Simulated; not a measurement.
`F[SiH2][SiH3]` + `N=C([SiH3])S` → `N=C([SiH3])S[SiH3]` + `F[SiH3]`  (cleavage of the Si–Si bond)

Isolated molecules relaxed with PBE0-D4/def2-TZVP; ΔE leaves out vibrations. CCSD(T)/CBS adds triple-zeta CCSD(T) − MP2 to the extrapolated MP2 energy (def2 sets, frozen cores). This one scheme is used for every species. DFT in def2-TZVPP. B3LYP here is the variant with VWN-RPA as its local correlation; programs differ in this. One conformer a species, not always the lowest.

CCSD(T)/CBS gives -56.7 kJ/mol.

**Question.** Another level gave -57.4 kJ/mol. Which?
A. ωB97M-V/def2-TZVPP
B. PBE/def2-TZVPP
C. PBE0-D4/def2-TZVPP
D. B3LYP-D4/def2-TZVPP

**Answer.** A. ωB97M-V -57.4, B3LYP-D4 -53.3, PBE0-D4 -48.0, PBE -39.5 kJ/mol.

Largest T1 diagnostic among the species: 0.014.

From PBE to PBE0 (25 % exact exchange), in def2-TZVPP and without D4, ΔE moves by −4.1 kJ/mol. The D4 term adds −7.8 kJ/mol with B3LYP and −4.4 kJ/mol with PBE0; it sums over pairs of atoms, weighted by their polarisabilities, and B3LYP, whose exchange is more repulsive, gets the larger term.

CCSD(T)/CBS has its own doubt, a few kJ/mol and more with outer-core shells, so smaller differences from it don't rank the levels.

Wall-clock times of runs on species here (5 to 12 atoms): PBE0-D4/def2-TZVPP single point (4 runs), 0.55 to 4.7 s each on 2 to 4 threads; PBE0-D4/def2-TZVP vibrational analysis (3 runs), 7.5 s to 2.1 min each on 2 threads. They ran on AMD EPYC 7B13 or Arm Neoverse V1 (where recorded). Some hosts were shared with other jobs. The program was a development build.
